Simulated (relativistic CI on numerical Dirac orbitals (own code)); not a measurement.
Forbidden lines of Pa XXX

Calculated at this level of theory: Dirac-Coulomb-Breit CI, orbitals from a KLI potential per configuration, model QED, unscaled Slater integrals (own radial code, finite nucleus).

CI space (outside the closed core [Kr] 4d10): 4f14.5s2, 4f14.5s.5p, 4f14.5s.5d, 4f14.5s.5f, 4f13.5s2.5p, 4f14.5p.5d, 4f14.5s.5g, 4f13.5s2.5d, 4f14.5p2, 4f13.5p3, 4f13.5p2.5d, 4f14.5d2, 4f13.5p.5d2, 4f13.5d3, 4f14.5f2, 4f13.5p.5f2, 4f13.5d.5f2. Double excitations out of closed p, d and f shells are left out; levels of such configurations are missing from the list, as are those of other unlisted configurations, and high levels can miss mixing partners.

```tsv
λ vac (nm)	Lower	Upper	Type	A (s⁻¹)	log gf
4.5214	4f14.5p2 3P_0 [5]	4f13.5p3 3F_2 [69]	E2	8.83e+06	-4.87
4.5817	4f13.5s2.5p 3G_4 [8]	4f13.5p3 3H_6 [77]	E2	3.78e+05	-5.81
4.5855	4f13.5s2.5p 3G_4 [8]	4f13.5p3 3G_5 [75]	E2	3.28e+05	-5.94
4.6439	4f13.5s2.5p 3D_3 [7]	4f13.5p3 5F_5 [71]	E2	3.15e+05	-5.95
4.6684	4f14.5p2 1D_2 [10]	4f13.5p3 3F_4 [76]	E2	2.02e+07	-4.23
4.7000	4f14.5p2 3P_1 [9]	4f13.5p3 3F_2 [74]	E2	1.56e+07	-4.59
4.7001	4f14.5p2 3P_1 [9]	4f13.5p3 3F_3 [73]	E2	2.37e+07	-4.26
4.7298	4f14.5p2 3P_0 [5]	4f13.5p3 3D_2 [64]	E2	2.58e+07	-4.36
4.7325	4f14.5p2 1D_2 [10]	4f13.5p3 3F_4 [72]	E2	3.86e+06	-4.93
5.8265	4f14.5p2 3P_1 [9]	4f13.5p3 3F_3 [70]	E2	2.32e+06	-5.08
5.8535	4f14.5p2 1D_2 [10]	4f13.5p3 3F_3 [70]	E2	3.05e+06	-4.96
5.8543	4f14.5p2 3P_1 [9]	4f13.5p3 3F_2 [69]	E2	3.91e+06	-5.00
5.8815	4f14.5p2 1D_2 [10]	4f13.5p3 3F_2 [69]	E2	1.46e+06	-5.42
5.9094	4f14.5p2 1D_2 [10]	4f13.5p3 3G_4 [68]	E2	4.87e+06	-4.64
6.0054	4f13.5s2.5p 3D_3 [7]	4f13.5p3 3F_4 [66]	E2	2.27e+05	-5.96
6.0204	4f13.5s2.5p 3G_4 [8]	4f13.5p3 3F_4 [66]	E2	2.80e+05	-5.86
6.0599	4f13.5s2.5p 3G_4 [8]	4f13.5p3 3F_3 [65]	E2	3.87e+05	-5.83
6.0673	4f13.5s2.5p 3G_5 [17]	4f13.5p3 3H_6 [77]	E2	4.30e+05	-5.51
6.0740	4f13.5s2.5p 3G_5 [17]	4f13.5p3 3G_5 [75]	E2	3.28e+05	-5.70
6.0917	4f13.5s2.5p 3D_3 [7]	4f13.5p3 3G_5 [63]	E2	3.59e+05	-5.66
6.0938	4f13.5s2.5p 3F_2 [12]	4f13.5p3 3G_4 [68]	E2	4.58e+05	-5.64
6.1272	4f13.5s2.5p 1F_3 [19]	4f13.5p3 3G_5 [75]	E2	3.35e+05	-5.68
17.758	4f13.5s2.5p 3D_3 [7]	4f13.5s2.5p 3F_4 [20]	M1	5.91e+05	-4.60
17.818	4f13.5s2.5p 3G_3 [11]	4f13.5s2.5p 3F_3 [26]	M1	7.87e+05	-4.58
17.890	4f13.5s2.5p 3G_4 [8]	4f13.5s2.5p 3F_4 [20]	M1	8.18e+05	-4.45
18.148	4f13.5s2.5p 3F_2 [12]	4f13.5s2.5p 3F_3 [26]	M1	6.05e+05	-4.68
18.384	4f13.5s2.5p 3G_3 [11]	4f13.5s2.5p 3G_4 [23]	M1	1.37e+06	-4.20
18.712	4f13.5s2.5p 3G_4 [8]	4f13.5s2.5p 3G_5 [17]	M1	1.34e+06	-4.11
19.539	4f13.5p3 3G_5 [63]	4f13.5p3 5F_5 [71]	M1	1.64e+06	-3.99
19.917	4f14.5s.5p 3P°_1 [3]	4f14.5s.5p 3P°_2 [4]	M1	1.23e+06	-4.44
```

Terms are leading LS components. Brackets give the number of a level in order of energy, since labels repeat. The list gives strong lines, with weight on those to low levels, among the lowest 200 of 3180 levels, so that lines to higher ones, which can be the strongest, are missing. Levels whose partners in the same complex of configurations lie outside the list can be far off, and so can their lines. Rates are taken at the computed energies, electric ones in the length gauge.

At this charge energies of transitions that change n are usually good to better than 1 %, and those within a shell (Δn = 0) to a few per cent.

LS names give the leading component of a level, which can be under half, so a name can repeat, a term be missing and a line seem to break the LS rules.

Run time: the run behind this took 2 s of wall time on one thread of Intel Xeon 6975P-C (Granite Rapids). The host was shared, so the time is rough.
